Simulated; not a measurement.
Reactions of `C[NH][In]([CH3])[F]`.

Computed with an electronic-structure code on PBE0-D4/def2-TZVP structures; ΔE is electronic, products minus reactants. CBS: MP2 limit from def2 TZ/QZ plus the TZ coupled-cluster correction, frozen cores. This one scheme is used for every species. Functionals use def2-TZVPP. B3LYP here is the variant with VWN-RPA as its local correlation; programs differ in this. Elements past krypton have def2 core potentials. For In, Se, Te outer-core shells are correlated without core-valence functions, which leaves a few kJ/mol of doubt a bond. Scalar relativity is left out up to krypton. One conformer a species, not always the lowest.

```json
{"reaction": "`C[NH][In]([CH3])[F]` + `NCF` → `[CH3][In]([F])[F]` + `CNCN`", "CCSD(T)/CBS(def2) (kJ/mol)": "-50"}
{"reaction": "`C[NH][In]([CH3])[F]` + HCl → `[CH3][In]([F])[Cl]` + CH₃NH₂", "CCSD(T)/CBS(def2) (kJ/mol)": "?"}
{"reaction": "`C[NH][In]([CH3])[F]` + CH₃OH → `C[O][In]([CH3])[F]` + CH₃NH₂", "CCSD(T)/CBS(def2) (kJ/mol)": "-18"}
{"reaction": "`C[NH][In]([CH3])[F]` + H₂Se → `[CH3][In]([F])[SeH]` + CH₃NH₂", "CCSD(T)/CBS(def2) (kJ/mol)": "-103"}
{"reaction": "`C[NH][In]([CH3])[F]` + `CC(C)CO` → `CC(C)(C)CO` + `C[NH][InH][F]`", "CCSD(T)/CBS(def2) (kJ/mol)": "?"}
{"reaction": "`C[NH][In]([CH3])[F]` + `CNC[TeH]` → `[CH3][In]([F])[TeH]` + `CNCNC`", "CCSD(T)/CBS(def2) (kJ/mol)": "-103"}
{"reaction": "`C[NH][In]([CH3])[F]` + `NCCN` → `CNCCN` + `C[NH][InH][F]`", "CCSD(T)/CBS(def2) (kJ/mol)": "55"}
```

Question: Fill in the missing values. (An estimate is asked.)

Answer: the program gave: `C[NH][In]([CH3])[F]` + HCl → `[CH3][In]([F])[Cl]` + CH₃NH₂: -105.1 kJ/mol; `C[NH][In]([CH3])[F]` + `CC(C)CO` → `CC(C)(C)CO` + `C[NH][InH][F]`: +19.6 kJ/mol.

Largest T1 diagnostic: 0.016, for `C[NH][InH][F]`.

Wall times of runs on species here (2 to 18 atoms): PBE0-D4/def2-TZVPP single point (19 runs), 0.2 to 7 s each on 2 to 4 threads, plus one NVIDIA H100 GPU for one of the runs; PBE0-D4/def2-TZVP vibrational analysis (16 runs), 1.5 s to 2.9 min each on 2 to 4 threads, plus one NVIDIA H100 GPU for one of the runs. They ran on various AMD EPYC, Arm Neoverse and Intel Xeon processors (where recorded). Some hosts and some GPUs were shared with other jobs. The program was a development build.
